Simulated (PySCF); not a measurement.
AsAt: energy against distance

Set-up: As def2-SVP, At def2-SVP with ECP60; scalar-relativistic core potentials (PySCF 2.14). Energies in eV from As + At in their ground configurations at the same level. State: ³Σ⁻ (triplet), unpaired electrons π ↑↑.

All columns are TPSSh. A positive dipole means As(−)At(+).

```
R (Å)  E (eV)  μ (D)  Mulliken charge on As (basis-dependent)  HOMO (eV)  LUMO (eV)  Mayer bond order  ⟨S²⟩
2.244  -1.106   1.16                                    -0.08      -5.21      -2.95              1.50  2.00
2.348  -1.746   0.82                                    -0.03      -5.41      -3.09              1.44  2.00
2.453  -2.087   0.45                                     0.01      -5.60      -3.22              1.39  2.00
2.531  -2.205   0.16                                     0.04      -5.73      -3.32              1.35  2.01
2.609  -2.237  -0.12                                     0.06      -5.85      -3.41              1.31  2.01
2.687  -2.207  -0.40                                     0.08      -5.96      -3.49              1.28  2.01
2.792  -2.099  -0.77                                     0.10      -6.08      -3.60              1.23  2.01
2.922  -1.895  -1.21                                     0.13      -6.20      -3.71              1.17  2.02
3.079  -1.601  -1.68                                     0.15      -6.28      -4.11              1.10  2.03
3.287  -1.197  -2.20                                     0.17      -6.28      -4.60              0.98  2.09
```

A fit through these points gives, at Re = 2.606 Å, μ = -0.11 D and dμ/dR = -3.62 D/Å; the reduced mass is 55.22 u.

Q: How strong is the fundamental in the double-harmonic approximation, I = 42.26·(dμ/dR)²/μred km/mol?

A: I = 42.26·(-3.62)²/55.22 = 10.0 km/mol at TPSSh.

These are scalar-relativistic numbers at best; spin–orbit coupling would shift them, the dissociation energy most. The state is the lowest determinant that a PBE0 search found; another state may lie lower at other levels.
